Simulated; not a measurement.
Born–Oppenheimer molecular dynamics of BBrFH$_{3}$ (6 atoms, charge 0, multiplicity 1). It starts at the highest image of a converged band, a first-order saddle point between two minima.

Level of theory: RKS PBE0/def2-SVP.

| Quantity | Value |
| --- | --- |
| ensemble | NVE (velocity Verlet) |
| time step | 0.5 fs |
| steps asked | 200 |
| starting velocities drawn for | 100 K |
| seed | 5893 |

Frames 2.5 fs apart, positions in Å, forces in eV/Å.

Velocities at 30.0 fs (Å/ps):

```
B -0.35 11.88 4.96
F -0.56 7.24 -3.31
H -0.41 7.54 -10.74
H 3.73 13.18 0.46
Br 0.13 -2.65 0.22
H 0.68 -74.53 2.23
```

```xyz
6
Properties=species:S:1:pos:R:3:forces:R:3 time_fs=30.0 energy_less_start_eV=-0.442 T=956
B -0.001 -0.025 0.176 0.24 -0.30 -2.15
F 0.004 0.225 1.453 -0.16 1.26 2.06
H 1.027 0.015 -0.444 0.38 0.24 0.02
H -1.008 -0.020 -0.478 -0.46 0.19 0.16
Br 0.082 -2.337 0.585 0.01 -1.26 0.27
H 0.074 -2.040 1.992 0.00 -0.12 -0.35
6
Properties=species:S:1:pos:R:3:forces:R:3 time_fs=32.5 energy_less_start_eV=-0.453 T=977
B -0.001 0.004 0.181 0.44 -0.32 -2.76
F 0.003 0.245 1.448 -0.08 1.28 2.44
H 1.034 0.040 -0.467 0.03 0.16 0.32
H -1.013 0.018 -0.472 -0.40 0.10 0.19
Br 0.082 -2.344 0.585 0.01 -1.32 -0.46
H 0.076 -2.228 1.994 -0.01 0.10 0.27
6
Properties=species:S:1:pos:R:3:forces:R:3 time_fs=35.0 energy_less_start_eV=-0.507 T=1081
B 0.001 0.031 0.172 0.17 -0.06 -2.03
F 0.001 0.269 1.451 0.01 1.08 1.77
H 1.043 0.075 -0.472 -0.12 0.06 0.34
H -1.041 0.062 -0.455 -0.07 -0.01 0.21
Br 0.083 -2.352 0.585 0.02 -1.24 -0.33
H 0.077 -2.410 2.008 -0.01 0.17 0.03
6
Properties=species:S:1:pos:R:3:forces:R:3 time_fs=37.5 energy_less_start_eV=-0.535 T=1135
B 0.004 0.058 0.152 -0.38 0.33 -0.29
F -0.001 0.297 1.459 0.10 0.76 0.50
H 1.048 0.113 -0.458 0.06 -0.04 0.07
H -1.073 0.105 -0.426 0.22 -0.12 0.09
Br 0.083 -2.361 0.585 0.03 -1.26 0.26
H 0.077 -2.581 2.021 -0.01 0.34 -0.64
6
Properties=species:S:1:pos:R:3:forces:R:3 time_fs=40.0 energy_less_start_eV=-0.504 T=1075
B 0.005 0.086 0.130 -0.64 0.67 1.43
F -0.003 0.327 1.469 0.16 0.46 -0.67
H 1.056 0.149 -0.440 0.21 -0.12 -0.19
H -1.093 0.142 -0.392 0.25 -0.20 -0.15
Br 0.084 -2.371 0.586 0.03 -1.29 0.32
H 0.077 -2.732 1.999 -0.01 0.48 -0.73
6
Properties=species:S:1:pos:R:3:forces:R:3 time_fs=42.5 energy_less_start_eV=-0.474 T=1017
B 0.003 0.119 0.116 -0.24 0.85 2.38
F -0.004 0.358 1.477 0.18 0.26 -1.42
H 1.074 0.179 -0.432 -0.04 -0.17 -0.18
H -1.099 0.166 -0.367 0.08 -0.22 -0.39
Br 0.084 -2.382 0.586 0.04 -1.07 -0.32
H 0.075 -2.856 1.937 -0.02 0.34 -0.08
6
Properties=species:S:1:pos:R:3:forces:R:3 time_fs=45.0 energy_less_start_eV=-0.466 T=1002
B 0.000 0.156 0.115 0.21 0.83 2.47
F -0.004 0.391 1.480 0.16 0.19 -1.69
H 1.090 0.198 -0.433 -0.40 -0.15 -0.01
H -1.101 0.178 -0.365 0.01 -0.18 -0.41
Br 0.084 -2.394 0.586 0.05 -0.71 -0.99
H 0.073 -2.960 1.870 -0.03 0.03 0.63
6
Properties=species:S:1:pos:R:3:forces:R:3 time_fs=47.5 energy_less_start_eV=-0.527 T=1119
B -0.003 0.197 0.128 0.08 0.56 1.84
F -0.004 0.423 1.478 0.10 0.24 -1.47
H 1.084 0.209 -0.436 -0.40 -0.07 0.09
H -1.100 0.179 -0.386 0.19 -0.09 -0.17
Br 0.085 -2.406 0.586 0.05 -0.69 -0.70
H 0.069 -3.060 1.836 -0.02 0.05 0.40
6
Properties=species:S:1:pos:R:3:forces:R:3 time_fs=50.0 energy_less_start_eV=-0.587 T=1235
B -0.005 0.242 0.150 -0.34 0.12 0.67
F -0.004 0.457 1.472 0.02 0.39 -0.66
H 1.055 0.216 -0.433 -0.02 0.04 0.05
H -1.089 0.175 -0.417 0.31 0.05 0.17
Br 0.085 -2.419 0.585 0.04 -0.99 0.07
H 0.063 -3.156 1.824 -0.01 0.39 -0.30
6
Properties=species:S:1:pos:R:3:forces:R:3 time_fs=52.5 energy_less_start_eV=-0.587 T=1235
B -0.009 0.287 0.176 -0.40 -0.38 -0.85
F -0.003 0.492 1.464 -0.07 0.61 0.66
H 1.026 0.224 -0.428 0.36 0.13 0.02
H -1.060 0.174 -0.438 0.08 0.18 0.35
Br 0.086 -2.433 0.584 0.03 -1.03 0.31
H 0.057 -3.229 1.796 0.00 0.49 -0.49
6
Properties=species:S:1:pos:R:3:forces:R:3 time_fs=55.0 energy_less_start_eV=-0.554 T=1172
B -0.015 0.330 0.198 0.14 -0.77 -2.25
F -0.003 0.529 1.458 -0.13 0.81 2.00
H 1.015 0.240 -0.421 0.36 0.21 0.12
H -1.028 0.183 -0.440 -0.39 0.23 0.27
Br 0.086 -2.447 0.583 0.04 -0.61 -0.15
H 0.051 -3.275 1.743 -0.01 0.13 0.01
6
Properties=species:S:1:pos:R:3:forces:R:3 time_fs=57.5 energy_less_start_eV=-0.537 T=1139
B -0.020 0.369 0.207 0.68 -0.90 -2.68
F -0.003 0.568 1.458 -0.17 0.85 2.49
H 1.026 0.269 -0.406 0.13 0.24 0.19
H -1.019 0.205 -0.426 -0.66 0.21 0.11
Br 0.087 -2.462 0.582 0.06 -0.08 -0.71
H 0.044 -3.314 1.691 -0.04 -0.32 0.59
```

Of the whole run (100 fs, mean temperature of the second half 1342 K): The conserved energy stayed within 0.057 meV per atom of its start (net change -0.03 meV per atom), so the integration is sound. The kinetic energy rose, since the run started high on the potential surface and went downhill. It ends in pieces (BFH2 + BrH), so much of that is their flight and rotation, not heat. A run of 0.1 ps of so small a system gives no equilibrium averages. The orbitals stay closed-shell, which can raise the energy where a bond breaks towards radicals; this wasn't checked here.

Run time: 8.6 min on 1 thread of Arm Neoverse V1 (shared host), peak memory 0.16 GiB.
